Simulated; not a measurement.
`C[BH][ZnH]` + `[SH][GaH2]` → `[ZnH][S][GaH2]` + `BC` at 500 K and 1 bar (cleavage of the Zn–B bond).

Isolated molecules relaxed with PBE0-D4/def2-TZVP; ΔE leaves out vibrations. CBS: MP2 limit from def2 TZ/QZ plus the TZ coupled-cluster correction, frozen cores. This one scheme is used for every species. For Ga outer-core shells are correlated without core-valence functions, which leaves a few kJ/mol of doubt a bond. Scalar relativity is left out up to krypton.

```tsv
species	CCSD(T)/CBS energy (Eh)	H − E (kJ/mol)	S (J/(mol·K))
`C[BH][ZnH]`	-1844.18606	176.9	352.8
`[SH][GaH2]`	-2323.53734	87.2	313.7
`[ZnH][S][GaH2]`	-4101.94463	94.7	385.7
`BC`	-65.83255	172.2	281.8
```

H − E and S are ideal-gas, rigid-rotor, harmonic terms from PBE0-D4/def2-TZVP, for one conformer and one mirror image of each species. 1 Eh = 2625.50 kJ/mol, R = 8.31446 J/(mol·K).

Q: By hand: ΔE, ΔH, ΔS and ΔG.

A: ΔE = (-4101.94463) + (-65.83255) − (-1844.18606) − (-2323.53734) = -0.05378 Eh = -141.2 kJ/mol. Δ(H − E) = 94.7 + 172.2 − 176.9 − 87.2 = 2.8, so ΔH = -138.4 kJ/mol. ΔS = 385.7 + 281.8 − 352.8 − 313.7 = 1.0 J/(mol·K). ΔG = -138.4 − 500 × (1.0)/1000 = -138.9 kJ/mol.

Q: By hand: the equilibrium constant, and the temperature at which ΔG would vanish if ΔH and ΔS stayed fixed.

A: log₁₀ K = −ΔG/(RT ln 10) = 14.5. ΔH and −TΔS have one sign here, so there is no such temperature. One of them is within its doubt of zero, so this could turn.

The number of gas molecules stays the same, so ΔS is small and ΔH decides. A doubt of 5 kJ/mol in ΔE shifts log₁₀ K by 0.5 here. Other conformers and mirror images would add mixing entropy, several J/(mol·K) or more a flexible species. These are equilibria of isolated gas molecules and say nothing of rates. Largest T1 diagnostic: 0.015 (customary marks: 0.02 for closed shells, 0.045 for open ones).

Wall times of runs on species here (5 to 8 atoms): PBE0-D4/def2-TZVP relaxation (4 runs), 8.5 to 32 s each; PBE0-D4/def2-TZVP vibrational analysis (4 runs), 30 s to 1.7 min each. They ran on 2 to 4 threads of Arm Neoverse V1 or Intel Xeon 6975P-C (where recorded). Some hosts were shared, so the times are rough. The program was a development build.
